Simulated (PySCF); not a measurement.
These compounds are isomers of formula C5H6N2O.

A. `NCC#C/C=N\C=O`
B. `Cn1ccc(C=O)n1`
C. SMILES C=N/C(=C/C#N)OC

Spectrum 1. $^{1}$H NMR (300 MHz, computed): δ 7.81 (d, 1H), 7.23 (d, 1H), 4.01 (s, 3H), 3.72 (s, 1H). $^{13}$C{$^{1}$H} NMR (computed): δ 179.2 (C), 156.6 (CH2), 120.8 (C), 63.0 (CH), 56.3 (CH3).

Spectrum 2. $^{1}$H NMR (300 MHz, computed): δ 9.44 (s, 1H), 7.24 (s, 1H), 3.79 (s, 2H), 0.98 (br s, 2H). $^{13}$C{$^{1}$H} NMR (computed): δ 168.7 (CH), 138.9 (CH), 111.7 (C), 84.5 (C), 36.0 (CH2).

Spectrum 3. $^{1}$H NMR (300 MHz, computed): δ 10.22 (s, 1H), 7.31 (m, 1H), 7.07 (m, 1H), 4.04 (s, 3H). $^{13}$C{$^{1}$H} NMR (computed): δ 191.1 (CH), 157.6 (C), 135.3 (CH), 113.6 (CH), 40.0 (CH3).

All values are calculated (PySCF 2.14): geometry: GFN2-xTB, shieldings: GIAO PBE0/pcSseg-1. One computed conformer, no solvent, averaged over atoms made equivalent by symmetry, fast rotation or ring inversion, relativity neglected.

Shifts are taken against calculated references (same method and geometry level): TMS for $^{1}$H, $^{13}$C. Where no couplings were computed, multiplicities follow the n + 1 count of equivalent neighbours, and m marks all less simple cases (inequivalent or close neighbours, rings, F or P nearby). Shifts are as computed. Against solution values, carbons near 30 ppm lie about +3 ppm off and those near 130 ppm about +5 ppm. Of 1211 compounds with measured shifts, 218 miss one by over three times the rms of a fit or turn the order of signals round; such compounds aren't used in these exercises. OH and NH positions are gas-phase values without hydrogen bonding to other molecules.

Question: Match each spectrum to its structure.

Answer: 1–C, 2–A, 3–B.

- Spectrum 1 (C): 5 $^{13}$C signals; δC 179.2 is an alkene carbon bearing oxygen; δC 120.8 is a nitrile carbon.
- Spectrum 2 (A): 5 $^{13}$C signals; δC 168.7 is an amide carbonyl carbon; δC 84.5 is an alkyne carbon.
- Spectrum 3 (B): 5 $^{13}$C signals; δC 191.1 is an aldehyde carbonyl carbon; δC 40.0 is a methyl carbon bonded to N.

Cost: 3 timed runs behind this (PBE0/pcSseg-1 NMR shielding; inputs of 14 atoms) took 16 to 40 s of wall time each, on one thread of Arm Neoverse V1 (where recorded). Some hosts were shared with other jobs, which can slow a run.
